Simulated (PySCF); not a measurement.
## trans-Zr(NCMe)2F4 (SMILES CC#[N]->[Zr]([F])([F])([F])([F])<-[N]#CC): shieldings with and without spin–orbit coupling

Geometry:
| atom | x (Å) | y (Å) | z (Å) |
| --- | --- | --- | --- |
| Zr1 | 0.099 | -0.044 | 0.004 |
| N2 | 0.059 | -0.019 | 2.387 |
| C3 | 0.011 | 0.000 | 3.537 |
| C4 | -0.048 | 0.025 | 4.981 |
| H5 | 0.456 | 0.927 | 5.357 |
| H6 | 0.457 | -0.863 | 5.388 |
| H7 | -1.096 | 0.029 | 5.312 |
| N8 | 0.048 | -0.008 | -2.380 |
| C9 | -0.013 | 0.009 | -3.529 |
| C10 | -0.089 | 0.030 | -4.974 |
| H11 | -0.722 | -0.797 | -5.324 |
| H12 | 0.919 | -0.083 | -5.398 |
| H13 | -0.518 | 0.985 | -5.311 |
| F14 | 1.972 | -0.055 | 0.517 |
| F15 | -1.790 | -0.064 | 0.464 |
| F16 | 0.110 | 1.844 | -0.455 |
| F17 | 0.117 | -1.917 | -0.514 |

Method: GIAO shieldings at PBE0/pcSseg-1 (x2c-TZVPall-2c with s functions decontracted on Zr), no solvent, Gaussian nuclear model, structure from PBE0-D3(BJ)/def2-SVP; PySCF integrals, density fitting.

Equivalent atoms are averaged.

Isotropic shieldings, scalar-relativistic X2C:
```csv
atoms,σ (ppm)
Zr1,1905
F14/F15/F16/F17,37.0
N2/N8,5.8
C3/C9,62.9
C4/C10,183.0
H5/H6/H7/H11/H12/H13,29.11
```

(1) What does spin–orbit coupling add to each value?

(2) How much does spin–orbit coupling lower the total energy, and what happens to the HOMO–LUMO gap?

Results:

(1) 
| atoms | place against the nearest atom past Zn | spin change | σ, full (ppm) |
| --- | --- | --- | --- |
| Zr1 | itself | +381 | 2287 |
| F14/F15/F16/F17 | bonded | +0.4 | 37.3 |
| N2/N8 | bonded | -1.2 | 4.7 |
| C3/C9 | 2 bonds away | 0.0 | 62.9 |
| C4/C10 | 3 bonds away | +0.6 | 183.5 |
| H5/H6/H7/H11/H12/H13 | 4 bonds away | +0.02 | 29.13 |

Spin change: spin–orbit X2C less spin-free X2C; at a heavy nucleus it also holds the spin-dependent field terms, which shield all compounds of the element alike (a few ppm at F already). Among H and C the largest spin change is at C4/C10 (3 bonds away): shielded by 0.6 ppm, so its chemical shift falls against a spin-free estimate.

(2) With screened-nuclear spin–orbit coupling the energy falls by 5.2 eV, nearly all of it in the cores of the heavy atoms; the gap goes from 8.51 to 8.50 eV.

Time and hardware: of two timed runs behind this (inputs of 17 atoms), the shorter took 3 min of wall time and the longer 10 min, on one thread of Arm Neoverse V1. The hosts were shared with other jobs.
